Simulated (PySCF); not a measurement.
A species of formula C5H5F3N2 has this rotational fingerprint, computed with wB97X-D/def2-SVPD in PySCF (dipole) on a GFN2-xTB geometry, gas phase:

| Item | Value |
| --- | --- |
| Rotational constants | A = 2678, B = 738.5, C = 676.1 MHz |
| Dipole components | \|μa\| = 2.22 D, \|μb\| = 0.21 D, \|μc\| = 0.81 D |
| Inertial defect | -125.59 u·Å² |
| κ | -0.94 |

Question: Which structure is it? (One computed conformer of each.)
A. `[CH2:1]=[CH:2]/[CH:3]=[N:4]\[N:5]=[CH:6]/[C:7]([F:8])([F:9])[F:10]` with C1–C2–C3–N4 -178°, C3–N4–N5–C6 105°
B. `CN1C=CN=C1C(F)(F)F`

Answer: A. It is C=C/C=N\N=C/C(F)(F)F, a near-prolate asymmetric top, point group C1. The candidates at the same level (rigid rotor, commonest isotopes):

```tsv
SMILES	A (MHz)	B (MHz)	C (MHz)	μa (D)	μb (D)	μc (D)	Δ (u·Å²)	point group	rotor
Cn1ccnc1C(F)(F)F	2268	1212	920.4	3.03	3.73	0.00	-90.56	Cs	asymmetric top
C=C/C=N\N=C/C(F)(F)F	2678	738.5	676.1	2.22	0.21	0.81	-125.59	C1	near-prolate asymmetric top
```

`Cn1ccnc1C(F)(F)F` has B 64 % too high. No structure here is proved a minimum.

Of two timed runs behind this (TDDFT wB97X-D/def2-SVPD; inputs of 15 atoms), the shorter took 86 s of wall time and the longer 3.4 min, on one thread (processor not recorded).
